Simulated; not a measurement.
NbS(OEt)3 (C6H15NbO3S). Total charge 0; singlet. Geometry PBE-D4/def2-SVP, basis def2-TZVP.

```tsv
run	HOMO (eV)	LUMO (eV)
A	-7.15	-1.29
B	-9.65	2.24
C	-9.37	0.78
D	-6.90	-1.46
E	-5.99	-2.02
F	-6.25	-1.94
```

In the def2 sets Nb takes a core potential; there is no spin–orbit coupling. B3LYP takes the VWN-RPA correlation. Single mean-field runs in def2-TZVP are fitted with def2-universal-jkfit.

The runs used B3LYP, HF, PBE, PBE0, r2SCAN, ωB97X-V. Estimate which is which.

A PBE0 (25 % exact exchange); B HF (100 % exact exchange); C ωB97X-V (range-separated); D B3LYP (20 % exact exchange); E PBE (0 % exact exchange); F r2SCAN (0 % exact exchange). Exact exchange lowers occupied and raises empty levels; among semilocal functionals meta-GGAs tend to open the gap a little, and such runs are hard to tell apart. The gap grows from 3.97 eV (PBE) to 11.89 eV (HF).

Run times: 6 timed runs behind this (inputs of 26 atoms) needed 7 to 14 s of wall time each (median 9.3 s), on one NVIDIA H100 GPU, with 2 threads of AMD EPYC 7R13. The hosts and some GPUs were shared, so the times are rough. The program was a development build.
